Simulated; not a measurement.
C3H9Ga (`C[CH](C)[GaH2]`). Total charge 0; spin multiplicity 1. The structure was optimised at the PBE0-D4/def2-TZVP level.

```xyz
13

C    -0.481    0.627    1.241
C     0.228    0.311   -0.071
C     1.188   -0.865    0.074
Ga   -1.028    0.097   -1.595
H    -1.093   -0.215    1.580
H     0.240    0.837    2.041
H    -1.141    1.494    1.156
H     0.819    1.195   -0.357
H     1.931   -0.676    0.858
H     1.729   -1.074   -0.852
H     0.659   -1.782    0.354
H    -2.427    0.824   -1.584
H    -0.624   -0.774   -2.846
```

(1) What is the dipole moment at r2SCAN/def2-TZVPP? (Best estimate.)

(2) And with PBE, B3LYP, ωB97M-V? (Estimate.)

(3) Give the Mulliken charges with r2SCAN, B3LYP, PBE in def2-TZVPP. (Estimate.)

## Answers

(1) The calculation gave: 0.80 D, with components (0.54, 0.16, 0.57) D in this frame, pointing from negative to positive charge.

(2) The calculation gave: PBE 0.82 D, B3LYP 0.78 D, ωB97M-V 0.72 D.

(3) The calculation gave: 
```tsv
atom	r2SCAN	B3LYP	PBE
C1	-0.15	-0.26	-0.25
C2	-0.05	-0.07	-0.05
C3	-0.15	-0.26	-0.25
Ga4	0.20	0.17	0.12
H5	0.04	0.07	0.08
H6	0.04	0.08	0.07
H7	0.05	0.09	0.09
H8	0.01	0.05	0.05
H9	0.04	0.08	0.07
H10	0.05	0.09	0.09
H11	0.04	0.07	0.08
H12	-0.07	-0.06	-0.04
H13	-0.07	-0.06	-0.04
```

B3LYP here is the variant with VWN-RPA as its local correlation; programs differ in this.

Computed with an electronic-structure code.

Wall-clock times of runs on this molecule (13 atoms): PBE0-D4/def2-TZVPP single point, 3 s; B97M-V/def2-TZVPP single point, 9 s; wB97M-V/def2-TZVPP single point, 12 s; PBE0-D4/def2-TZVP relaxation, 1.8 min; PBE0-D4/def2-TZVP vibrational analysis, 2.5 min. They ran on 4 threads of Arm Neoverse V2. The hosts were shared with other jobs. The program was a development build.
